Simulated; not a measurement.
A set of 12 reactions (ligand exchange), with CCSD(T)/CBS values in kJ/mol:

```csv
reaction,ΔE
`C[SiH2]C(F)BF` + `OC(F)(F)F` → `FBOC(F)(F)F` + `C[SiH2]CF`,-117.9
`BO[SiH](O)[SiH3]` + `[SiH3][GaH][SH]` → `B[S][GaH][SiH3]` + `O[SiH](O)[SiH3]`,53.7
`CN([SiH2]O)[SiH](O)F` + `C[NH][GeH3]` → `C[N]([GeH3])[SiH](O)F` + `CN[SiH2]O`,-7.7
`[SiH3]C1O[SiH2]O1` + `O[SiH2][SeH]` → `O[SiH2][Se][SiH3]` + `C1O[SiH2]O1`,-91.3
`N=C(F)[SiH3]` + `BCO` → `BCO[SiH3]` + `N=CF`,-94.3
`C=C(C)[SiH2]F` + `OCO` → `OCO[SiH2]F` + `C=CC`,-103.3
`[GeH3][TeH]` + HCl → `[Cl][GeH3]` + H₂Te,-2.6
`[F][InH][SiH3]` + `B[SiH2]CS` → `B[SiH2]CS[SiH3]` + `[F][InH2]`,-18.8
`C[SiH2][BH][ZnH]` + H–F → `[F][ZnH]` + `B[SiH2]C`,-99.0
`C=C[SiH2][SiH2]O` + `OCS` → `O[SiH2]OCS` + `C=C[SiH3]`,-132.8
`OCO[SiH2]F` + `BCS` → `BCS[SiH2]F` + `OCO`,36.8
`CB(C)O[SiH3]` + `CO[AsH2]` → `CO[AsH][SiH3]` + `CB(C)O`,65.3
```

Computed with an electronic-structure code on PBE0-D4/def2-TZVP structures; ΔE is electronic, products minus reactants. CBS: MP2 limit from def2 TZ/QZ plus the TZ coupled-cluster correction, frozen cores. This one scheme is used for every species. DFT in def2-TZVPP. B3LYP here is the variant with VWN-RPA as its local correlation; programs differ in this. def2 core potentials past Kr. For As, Ga, Ge, In, Se, Te outer-core shells are correlated without core-valence functions, which leaves a few kJ/mol of doubt a bond. Scalar relativity is left out up to krypton. Each species was taken in one conformer, which may not be the lowest. Close contacts that the SMILES don't draw, and that count in the energies: O···B 1.68 Å in `BCO`.

Problem. Give the mean, mean absolute and largest difference (level minus CCSD(T)/CBS, kJ/mol) for: PBE-D4, PBE0-D4, B3LYP-D4, ωB97X-V, ωB97M-V, B2PLYP, PBE, r2SCAN, HF/def2-TZVPP, MP2/def2-TZVPP, CCSD/def2-TZVPP, CCSD(T)/def2-TZVPP, MP2/def2-QZVPP, MP2/CBS(def2). (An estimate is asked.)

Solution. The program gave:
| level | mean | mean absolute | largest |
| --- | --- | --- | --- |
| PBE-D4 | 3.3 | 10.4 | 21.1 |
| PBE0-D4 | 1.6 | 6.7 | 14.7 |
| B3LYP-D4 | -0.3 | 2.5 | -6.8 |
| ωB97X-V | -0.4 | 2.5 | -8.6 |
| ωB97M-V | -0.2 | 2.4 | -7.0 |
| B2PLYP | -1.5 | 4.2 | -9.2 |
| PBE | 3.1 | 10.6 | -21.8 |
| r2SCAN | -0.3 | 2.8 | 6.8 |
| HF/def2-TZVPP | -7.6 | 17.1 | -50.3 |
| MP2/def2-TZVPP | -1.7 | 2.5 | -9.0 |
| CCSD/def2-TZVPP | -0.4 | 3.6 | -7.2 |
| CCSD(T)/def2-TZVPP | 0.3 | 1.8 | -4.8 |
| MP2/def2-QZVPP | -2.0 | 2.9 | -8.2 |
| MP2/CBS(def2) | -2.0 | 3.0 | -7.3 |

The largest T1 diagnostic in the set is 0.018, for `[F][ZnH]` (customary mark 0.02).

CCSD(T)/CBS is a level of theory with its own doubt, and the functionals carry their triple-zeta basis error, so these figures describe this set and don't rank the functionals.

Wall-clock times of runs on species here (2 to 15 atoms): PBE-D4/def2-TZVPP single point (46 runs), 0.2 to 11 s each on 2 to 4 threads, plus one NVIDIA H100 GPU for 3 of the runs; B3LYP-D4/def2-TZVPP single point (46 runs), 0.25 to 11 s each on 2 to 4 threads, plus one NVIDIA H100 GPU for 3 of the runs; MP2/def2-QZVPP single point (37 runs), 5.5 to 50 s each on 2 to 4 threads, plus one NVIDIA H100 GPU for 5 of the runs; PBE0-D4/def2-TZVP vibrational analysis (34 runs), 1.2 s to 13 min each on 2 to 4 threads, plus one NVIDIA H100 GPU for 2 of the runs. They ran on various AMD EPYC, Arm Neoverse and Intel Xeon processors (where recorded). Some hosts and some GPUs were shared with other jobs. The program was a development build.
